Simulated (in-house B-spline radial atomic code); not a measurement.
Whole-atom quantities along the 39-electron series, configuration [Kr] 4d3. Computed with a B-spline radial code for spherical atoms: non-relativistic Hartree-Fock, average of the configuration, point nuclei.

This level leaves out relativity, spin-orbit splitting included, which matters for heavy ions.

```json
{"ion": "Re36+", "Z": "75", "E/Z² (Eh)": "-2.6726", "Σ<r²> (bohr²)": "3.0702", "n(0)/Z³ (bohr⁻³)": "0.71706", "Lamb diamagnetic shielding (ppm)": "7910.91", "repulsion over attraction": "0.1005"}
{"ion": "Os37+", "Z": "76", "E/Z² (Eh)": "-2.6804", "Σ<r²> (bohr²)": "2.9595", "n(0)/Z³ (bohr⁻³)": "0.71744", "Lamb diamagnetic shielding (ppm)": "8029.7", "repulsion over attraction": "0.099347"}
{"ion": "Ir38+", "Z": "77", "E/Z² (Eh)": "-2.6881", "Σ<r²> (bohr²)": "2.8548", "n(0)/Z³ (bohr⁻³)": "0.7178", "Lamb diamagnetic shielding (ppm)": "8148.48", "repulsion over attraction": "0.098218"}
{"ion": "Pt39+", "Z": "78", "E/Z² (Eh)": "-2.6956", "Σ<r²> (bohr²)": "2.7556", "n(0)/Z³ (bohr⁻³)": "0.71816", "Lamb diamagnetic shielding (ppm)": "8267.27", "repulsion over attraction": "0.097113"}
{"ion": "Au40+", "Z": "79", "E/Z² (Eh)": "-2.703", "Σ<r²> (bohr²)": "2.6617", "n(0)/Z³ (bohr⁻³)": "0.71851", "Lamb diamagnetic shielding (ppm)": "8386.04", "repulsion over attraction": "0.096031"}
{"ion": "Hg41+", "Z": "80", "E/Z² (Eh)": "-2.7102", "Σ<r²> (bohr²)": "2.5725", "n(0)/Z³ (bohr⁻³)": "0.71886", "Lamb diamagnetic shielding (ppm)": "8504.82", "repulsion over attraction": "0.094972"}
{"ion": "Tl42+", "Z": "81", "E/Z² (Eh)": "-2.7172", "Σ<r²> (bohr²)": "2.4878", "n(0)/Z³ (bohr⁻³)": "0.7192", "Lamb diamagnetic shielding (ppm)": "8623.59", "repulsion over attraction": "0.093935"}
{"ion": "Pb43+", "Z": "82", "E/Z² (Eh)": "-2.7241", "Σ<r²> (bohr²)": "2.4072", "n(0)/Z³ (bohr⁻³)": "0.71952", "Lamb diamagnetic shielding (ppm)": "8742.36", "repulsion over attraction": "0.092919"}
{"ion": "Bi44+", "Z": "83", "E/Z² (Eh)": "-2.7308", "Σ<r²> (bohr²)": "2.3306", "n(0)/Z³ (bohr⁻³)": "0.71985", "Lamb diamagnetic shielding (ppm)": "8861.13", "repulsion over attraction": "0.091924"}
{"ion": "Po45+", "Z": "84", "E/Z² (Eh)": "-2.7374", "Σ<r²> (bohr²)": "2.2576", "n(0)/Z³ (bohr⁻³)": "0.72016", "Lamb diamagnetic shielding (ppm)": "8979.89", "repulsion over attraction": "0.090949"}
{"ion": "At46+", "Z": "85", "E/Z² (Eh)": "-2.7439", "Σ<r²> (bohr²)": "2.1881", "n(0)/Z³ (bohr⁻³)": "0.72047", "Lamb diamagnetic shielding (ppm)": "9098.65", "repulsion over attraction": "0.089994"}
{"ion": "Rn47+", "Z": "86", "E/Z² (Eh)": "-2.7502", "Σ<r²> (bohr²)": "2.1217", "n(0)/Z³ (bohr⁻³)": "0.72077", "Lamb diamagnetic shielding (ppm)": "9217.41", "repulsion over attraction": "0.089058"}
{"ion": "Fr48+", "Z": "87", "E/Z² (Eh)": "-2.7564", "Σ<r²> (bohr²)": "2.0584", "n(0)/Z³ (bohr⁻³)": "0.72107", "Lamb diamagnetic shielding (ppm)": "9336.17", "repulsion over attraction": "0.08814"}
{"ion": "Ra49+", "Z": "88", "E/Z² (Eh)": "-2.7624", "Σ<r²> (bohr²)": "1.9979", "n(0)/Z³ (bohr⁻³)": "0.72136", "Lamb diamagnetic shielding (ppm)": "9454.92", "repulsion over attraction": "0.087241"}
{"ion": "Ac50+", "Z": "89", "E/Z² (Eh)": "-2.7684", "Σ<r²> (bohr²)": "1.94", "n(0)/Z³ (bohr⁻³)": "0.72165", "Lamb diamagnetic shielding (ppm)": "9573.67", "repulsion over attraction": "0.086359"}
{"ion": "Th51+", "Z": "90", "E/Z² (Eh)": "-2.7742", "Σ<r²> (bohr²)": "1.8847", "n(0)/Z³ (bohr⁻³)": "0.72193", "Lamb diamagnetic shielding (ppm)": "9692.42", "repulsion over attraction": "0.085493"}
{"ion": "Pa52+", "Z": "91", "E/Z² (Eh)": "-2.7799", "Σ<r²> (bohr²)": "1.8317", "n(0)/Z³ (bohr⁻³)": "0.7222", "Lamb diamagnetic shielding (ppm)": "9811.17", "repulsion over attraction": "0.084645"}
{"ion": "U53+", "Z": "92", "E/Z² (Eh)": "-2.7855", "Σ<r²> (bohr²)": "1.7809", "n(0)/Z³ (bohr⁻³)": "0.72247", "Lamb diamagnetic shielding (ppm)": "9929.92", "repulsion over attraction": "0.083813"}
{"ion": "Np54+", "Z": "93", "E/Z² (Eh)": "-2.791", "Σ<r²> (bohr²)": "1.7323", "n(0)/Z³ (bohr⁻³)": "0.72273", "Lamb diamagnetic shielding (ppm)": "10048.7", "repulsion over attraction": "0.082996"}
{"ion": "Pu55+", "Z": "94", "E/Z² (Eh)": "-2.7964", "Σ<r²> (bohr²)": "1.6856", "n(0)/Z³ (bohr⁻³)": "0.72299", "Lamb diamagnetic shielding (ppm)": "10167.4", "repulsion over attraction": "0.082195"}
```

With what power of Z does the column «Σ<r²> (bohr²)» change over this range?

A fit of the logarithm of its size against log Z from Z = 75 to 94 has slope -2.65. Unscreened non-relativistic hydrogenic orbitals would give -2.

Run times: 20 timed runs behind this needed 0.04 to 0.08 s of wall time each (median 0.07 s), on one thread (processor not recorded).
